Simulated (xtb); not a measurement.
Species: coronene (charge 0, multiplicity 1).

All values below come from GFN2-xTB in xtb.

```
xtb start.xyz --ohess tight --gfn 2 --chrg 0 --uhf 0 --iterations 400

# start.xyz
36

C     -3.658400    -0.680900     0.001400
C     -3.658000     0.682500     0.001700
C     -2.448300     1.414000     0.001000
C     -2.418800     2.828200     0.001900
C     -1.238900     3.509200     0.000900
C      0.000400     2.827300    -0.001200
C      1.239200     3.508900    -0.002700
C      2.419600     2.827100    -0.003300
C      2.448900     1.413500    -0.002700
C      3.658500     0.681000    -0.001600
C      3.658400    -0.681900    -0.000600
C      2.448600    -1.414300    -0.000800
C      2.419100    -2.828000     0.000500
C      1.238600    -3.509300     0.000900
C     -0.000200    -2.827800     0.000200
C     -1.239700    -3.508900     0.000800
C     -2.419800    -2.827400     0.001100
C     -2.449200    -1.413300     0.000500
C     -1.227000    -0.708400    -0.000600
C     -1.226800     0.708300    -0.000500
C      0.000200     1.416800    -0.001400
C      1.227100     0.708100    -0.002100
C      1.226900    -0.708600    -0.001400
C     -0.000100    -1.417100    -0.000800
H     -4.591700    -1.226700     0.002000
H     -4.590900     1.228900     0.002400
H     -3.358800     3.362300     0.004200
H     -1.231200     4.590200     0.002300
H      1.232300     4.589900    -0.003600
H      3.359200     3.361900    -0.004000
H      4.591400     1.227400    -0.001800
H      4.591200    -1.228400     0.000000
H      3.358800    -3.362700     0.001800
H      1.231900    -4.590400     0.002300
H     -1.232800    -4.590000     0.001300
H     -3.359700    -3.361500     0.001900
```

Output:

```
[...]

Topologies differ in total number of bonds
Writing topology from bond orders to xtbtopo.mol

molecular dipole:
                 x           y           z       tot (Debye)
 q only:       -0.000      -0.000       0.000
   full:        0.000      -0.000       0.000       0.001
molecular quadrupole (traceless):
                xx          xy          yy          xz          yz          zz
 q only:        2.427      -0.000       2.427      -0.004      -0.002      -4.855
  q+dip:        9.381       0.001       9.380      -0.014      -0.007     -18.761
   full:        4.454       0.000       4.454      -0.007      -0.003      -8.908

           -------------------------------------------------
          |                Geometry Summary                 |
           -------------------------------------------------

      molecular mass/u    :      300.3529506
   center of mass at/Å    :       -0.0000017       0.0000024      -0.0000895
  moments of inertia/u·Å² :        0.1495087E+04   0.1495099E+04   0.2990186E+04
rotational constants/cm⁻¹ :        0.1127535E-01   0.1127526E-01   0.5637654E-02

 * 42 selected distances

     #   Z          #   Z                                           value/Å
     1   6 C        2   6 C                                       1.3627473
     2   6 C        3   6 C                                       1.4143538
     3   6 C        4   6 C                                       1.4143704
     4   6 C        5   6 C                                       1.3627690
     5   6 C        6   6 C                                       1.4143686
     6   6 C        7   6 C                                       1.4143455
     7   6 C        8   6 C                                       1.3627540
     8   6 C        9   6 C                                       1.4143442
     9   6 C       10   6 C                                       1.4143857
    10   6 C       11   6 C                                       1.3627363
    11   6 C       12   6 C                                       1.4143616
    12   6 C       13   6 C                                       1.4143357
    13   6 C       14   6 C                                       1.3627725
    14   6 C       15   6 C                                       1.4143474
    15   6 C       16   6 C                                       1.4143736
    16   6 C       17   6 C                                       1.3627349
     1   6 C       18   6 C                                       1.4143444
    17   6 C       18   6 C                                       1.4143685
    18   6 C       19   6 C                                       1.4106374
     3   6 C       20   6 C                                       1.4106485
    19   6 C       20   6 C                                       1.4168241
     6   6 C       21   6 C                                       1.4106502
    20   6 C       21   6 C                                       1.4168549 (max)
     9   6 C       22   6 C                                       1.4106508
    21   6 C       22   6 C                                       1.4168195
    12   6 C       23   6 C                                       1.4106355
    22   6 C       23   6 C                                       1.4168469
    15   6 C       24   6 C                                       1.4106445
    19   6 C       24   6 C                                       1.4168390
    23   6 C       24   6 C                                       1.4168203
     1   6 C       25   1 H                                       1.0810847
     2   6 C       26   1 H                                       1.0810886
     4   6 C       27   1 H                                       1.0810886
     5   6 C       28   1 H                                       1.0811047
     7   6 C       29   1 H                                       1.0811057
     8   6 C       30   1 H                                       1.0810937
    10   6 C       31   1 H                                       1.0810919
    11   6 C       32   1 H                                       1.0810985
    13   6 C       33   1 H                                       1.0810825 (min)
    14   6 C       34   1 H                                       1.0810916
    16   6 C       35   1 H                                       1.0810968
    17   6 C       36   1 H                                       1.0811074

 * 2 distinct bonds (by element types)

   Z      Z             #   av. dist./Å        max./Å        min./Å
   1 H    6 C          12     1.0810946     1.0811074     1.0810825
   6 C    6 C          30     1.4037895     1.4168549     1.3627349

           -------------------------------------------------
          |               Frequency Printout                |
           -------------------------------------------------
 projected vibrational frequencies (cm⁻¹)
eigval :       -0.00    -0.00    -0.00    -0.00     0.00     0.00
eigval :       77.62    77.65   118.23   143.22   204.46   272.45
eigval :      272.48   279.08   279.10   352.61   352.62   375.16
eigval :      375.23   412.32   412.34   448.54   472.69   472.70
eigval :      489.52   511.75   511.75   512.99   518.23   549.30
eigval :      593.04   621.37   632.52   632.53   666.79   668.76
eigval :      668.76   728.94   728.95   742.32   742.33   767.55
eigval :      780.87   813.50   813.53   838.25   838.32   847.08
eigval :      847.10   861.99   887.60   911.88   914.59   914.61
eigval :      919.84   919.87   922.92  1006.75  1006.78  1059.91
eigval :     1139.53  1150.81  1150.83  1165.54  1175.25  1175.28
eigval :     1215.30  1223.15  1223.21  1234.12  1241.84  1251.71
eigval :     1251.72  1302.27  1302.27  1373.20  1373.94  1384.64
eigval :     1384.69  1392.27  1421.87  1421.90  1435.54  1435.59
eigval :     1452.30  1452.32  1478.19  1493.38  1493.45  1526.52
eigval :     1537.64  1582.08  1582.11  1602.24  1602.76  1602.80
eigval :     3062.89  3063.89  3063.94  3066.08  3066.13  3067.36
eigval :     3075.78  3077.00  3077.05  3079.18  3079.25  3081.90
 reduced masses (amu)
   1: 11.11   2: 11.43   3: 11.20   4: 11.45   5: 11.43   6: 11.10   7: 10.55   8: 10.55
   9: 10.61  10: 10.00  11: 10.43  12:  9.96  13:  9.96  14: 10.45  15: 10.45  16: 11.61
  17: 11.61  18: 10.91  19: 10.91  20:  9.90  21:  9.90  22: 11.55  23: 10.56  24: 10.56
  25:  9.75  26: 10.52  27: 10.52  28: 11.35  29:  9.93  30: 10.73  31: 11.73  32: 11.09
  33: 10.61  34: 10.61  35: 10.49  36: 11.24  37: 11.24  38: 11.63  39: 11.63  40: 11.03
  41: 11.03  42: 12.01  43:  3.02  44:  4.00  45:  4.00  46: 11.36  47: 11.37  48:  4.75
  49:  4.75  50:  4.94  51: 10.98  52:  3.27  53:  3.34  54:  3.34  55:  3.40  56:  3.40
  57:  3.51  58:  9.86  59:  9.86  60:  8.71  61:  9.17  62:  3.92  63:  3.92  64:  1.93
Molecule has the following symmetry elements: (i) (C6) (C3) 7*(C2) (S6) (S3) 7*(sigma)
It seems to be the D6h point group
  65:  1.88  66:  1.88  67:  3.68  68:  4.48  69:  4.48  70: 11.71  71:  5.11  72:  8.05
  73:  8.05  74:  9.55  75:  9.55  76:  5.93  77: 11.32  78:  8.60  79:  8.60  80: 11.54
  81: 11.37  82: 11.37  83: 11.56  84: 11.57  85: 11.38  86: 11.38  87: 11.66  88: 10.71
  89: 10.71  90: 10.88  91: 11.98  92: 11.72  93: 11.72  94: 11.47  95: 11.57  96: 11.57
  97:  1.77  98:  1.77  99:  1.77 100:  1.77 101:  1.77 102:  1.76 103:  1.89 104:  1.88
 105:  1.88 106:  1.88 107:  1.88 108:  1.88
 IR intensities (km·mol⁻¹)
   1:  0.00   2:  0.02   3:  0.02   4:  0.00   5:  0.04   6:  0.01   7:  0.00   8:  0.00
   9:  1.99  10:  0.00  11:  0.00  12:  0.00  13:  0.00  14:  0.00  15:  0.00  16:  0.00
  17:  0.00  18:  0.88  19:  0.35  20:  0.00  21:  0.00  22:  0.00  23:  0.00  24:  0.00
  25:  0.00  26:  0.00  27:  0.00  28:  0.00  29:  7.31  30:  0.00  31:  0.00  32:  0.00
  33:  0.00  34:  0.00  35:  0.00  36:  0.00  37:  0.00  38:  0.00  39:  0.00  40:  1.77
  41:  1.80  42:  0.00  43:  0.00  44:  0.00  45:  0.00  46:  2.09  47:  2.25  48:  0.00
  49:  0.00  50: 71.19  51:  0.00  52:  0.00  53:  0.00  54:  0.00  55:  0.00  56:  0.00
  57:  0.00  58:  0.00  59:  0.00  60:  0.00  61:  0.00  62:  0.31  63:  0.23  64:  0.03
  65:  0.00  66:  0.00  67:  0.00  68:  0.04  69:  0.10  70:  0.00  71:  0.00  72:  0.00
  73:  0.00  74:  3.55  75:  3.32  76:  0.00  77:  0.01  78:  0.00  79:  0.00  80:  0.00
  81:  0.46  82:  0.19  83:  0.00  84:  0.00  85:  0.00  86:  0.00  87:  0.02  88:  0.01
  89:  0.10  90:  0.00  91:  0.00  92:  0.00  93:  0.00  94:  0.00  95:  0.45  96:  0.44
  97:  0.00  98: 10.40  99: 10.25 100:  0.00 101:  0.00 102:  0.00 103:  0.03 104:  0.05
 105:  0.10 106:258.61 107:259.45 108:  0.01
 Raman intensities (Ä⁴*amu⁻¹)
   1:  0.00   2:  0.00   3:  0.00   4:  0.00   5:  0.00   6:  0.00   7:  0.00   8:  0.00
   9:  0.00  10:  0.00  11:  0.00  12:  0.00  13:  0.00  14:  0.00  15:  0.00  16:  0.00
  17:  0.00  18:  0.00  19:  0.00  20:  0.00  21:  0.00  22:  0.00  23:  0.00  24:  0.00
  25:  0.00  26:  0.00  27:  0.00  28:  0.00  29:  0.00  30:  0.00  31:  0.00  32:  0.00
  33:  0.00  34:  0.00  35:  0.00  36:  0.00  37:  0.00  38:  0.00  39:  0.00  40:  0.00
  41:  0.00  42:  0.00  43:  0.00  44:  0.00  45:  0.00  46:  0.00  47:  0.00  48:  0.00
  49:  0.00  50:  0.00  51:  0.00  52:  0.00  53:  0.00  54:  0.00  55:  0.00  56:  0.00
  57:  0.00  58:  0.00  59:  0.00  60:  0.00  61:  0.00  62:  0.00  63:  0.00  64:  0.00
  65:  0.00  66:  0.00  67:  0.00  68:  0.00  69:  0.00  70:  0.00  71:  0.00  72:  0.00
  73:  0.00  74:  0.00  75:  0.00  76:  0.00  77:  0.00  78:  0.00  79:  0.00  80:  0.00
  81:  0.00  82:  0.00  83:  0.00  84:  0.00  85:  0.00  86:  0.00  87:  0.00  88:  0.00
  89:  0.00  90:  0.00  91:  0.00  92:  0.00  93:  0.00  94:  0.00  95:  0.00  96:  0.00
  97:  0.00  98:  0.00  99:  0.00 100:  0.00 101:  0.00 102:  0.00 103:  0.00 104:  0.00
 105:  0.00 106:  0.00 107:  0.00 108:  0.00
 output can be read by thermo (or use thermo option).
 writing <g98.out> molden fake output.
 recommended (thermochemical) frequency scaling factor: 1.0
           -------------------------------------------------
          |             Thermodynamic Functions             |
           -------------------------------------------------

d6h symmetry found (for desy threshold:  0.10E+00) used in thermo

          ...................................................
          :                      SETUP                      :
          :.................................................:
          :  # frequencies                         102      :
          :  # imaginary freq.                       0      :
          :  linear?                             false      :
          :  only rotor calc.                    false      :
          :  symmetry                              d6h      :
          :  rotational number                      12      :
          :  scaling factor                  1.0000000      :
          :  rotor cutoff                   50.0000000 cm⁻¹ :
          :  imag. cutoff                  -20.0000000 cm⁻¹ :
          :.................................................:

    mode    ω/cm⁻¹     T·S(HO)/kcal·mol⁻¹    T·S(FR)/kcal·mol⁻¹   T·S(vib)
   ------------------------------------------------------------------------
       1     77.62    -1.17774 ( 85.31%)    -0.92623 ( 14.69%)    -1.14079
       2     77.65    -1.17749 ( 85.33%)    -0.92610 ( 14.67%)    -1.14062
       3    118.23    -0.93293 ( 96.90%)    -0.80157 (  3.10%)    -0.92886
       4    143.22    -0.82303 ( 98.54%)    -0.74479 (  1.46%)    -0.82188
       5    204.46    -0.62390 ( 99.64%)    -0.63932 (  0.36%)    -0.62396
       6    272.45    -0.47126 ( 99.89%)    -0.55429 (  0.11%)    -0.47136
       7    272.48    -0.47121 ( 99.89%)    -0.55425 (  0.11%)    -0.47130
       8    279.08    -0.45895 ( 99.90%)    -0.54716 (  0.10%)    -0.45904
       9    279.10    -0.45891 ( 99.90%)    -0.54714 (  0.10%)    -0.45900
   ------------------------------------------------------------------------

   temp. (K)  partition function   enthalpy   heat capacity  entropy
                                   cal/mol     cal/K/mol   cal/K/mol   J/K/mol
 298.15  VIB  0.383E+04             7614.363     60.888     41.674
         ROT  0.520E+06              888.752      2.981     29.138
         INT  0.199E+10             8503.115     63.869     70.812
         TR   0.504E+28             1481.254      4.968     42.977
         TOT                        9984.3694    68.8367   113.7888   476.0923

       T/K    H(0)-H(T)+PV         H(T)/Eh          T*S/Eh         G(T)/Eh
   ------------------------------------------------------------------------
    298.15    0.159111E-01    0.286749E+00    0.540647E-01    0.232684E+00
   ------------------------------------------------------------------------

         :::::::::::::::::::::::::::::::::::::::::::::::::::::
         ::                  THERMODYNAMIC                  ::
         :::::::::::::::::::::::::::::::::::::::::::::::::::::
         :: total free energy         -57.369281971096 Eh   ::
         ::.................................................::
         :: total energy              -57.601966073264 Eh   ::
         :: zero point energy           0.270837719162 Eh   ::
         :: G(RRHO) w/o ZPVE           -0.038153616995 Eh   ::
         :: G(RRHO) contrib.            0.232684102167 Eh   ::
         :::::::::::::::::::::::::::::::::::::::::::::::::::::

optimized geometry written to: xtbopt.xyz

           -------------------------------------------------
          | TOTAL ENERGY              -57.601966073264 Eh   |
          | TOTAL ENTHALPY            -57.315217248660 Eh   |
          | TOTAL FREE ENERGY         -57.369281971096 Eh   |
          | GRADIENT NORM               0.000129592941 Eh/α |
          | HOMO-LUMO GAP               2.693396819658 eV   |
           -------------------------------------------------

------------------------------------------------------------------------
```

Cost: very roughly 6 core-seconds.
